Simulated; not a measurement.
Worked example: C3H9BO2 + CH5GaO2 → C2H7BO3 + C2H7GaO

Gas-phase species: C3H9BO2 (boronic acid, methyl-, dimethyl ester) `COB(C)OC`, singlet; CH5GaO2 `C[O][GaH][OH]`, singlet; C2H7BO3 `COB(O)OC`, singlet; C2H7GaO `C[O][GaH][CH3]`, singlet. The partners trade CH3 for OH: B–CH3 and Ga–OH bonds give way to B–OH and Ga–CH3.

Shapes, held fixed at every level: PBE0-D4/def2-TZVP. Flexible molecules stand in one conformer, not always the lowest. Programs: an electronic-structure code. Electronic energies: no zero-point or thermal term.

At CCSD(T)/def2-TZVPP; 1 Eh = 2625.50 kJ/mol:

```
species   energy (Eh)
C3H9BO2   -294.659208
CH5GaO2  -2114.813751
C2H7BO3   -330.604656
C2H7GaO  -2078.885714
```

Q: Work out ΔE of the reaction at this level.

A: 
1. Products less reactants: (-330.604656) + (-2078.885714) − [(-294.659208) + (-2114.813751)] = -0.017411 Eh = -45.7 kJ/mol.

Other levels give -54.8 (HF/def2-TZVPP) to -43.6 kJ/mol (MP2/def2-TZVPP). No measured value is set beside it here. Relativity is left out for Ga. Outer-core shells of Ga are correlated, in sets that cover them unevenly.

Run times: 22 timed runs behind this (inputs of 9 to 15 atoms) took 2.8 s to 6.3 min of wall time each (median 5 s), on 2 to 4 threads of AMD EPYC 7R13 (where recorded), plus one NVIDIA H100 GPU for 12 of the runs. Some hosts and some GPUs were shared with other jobs. The program was a development build.
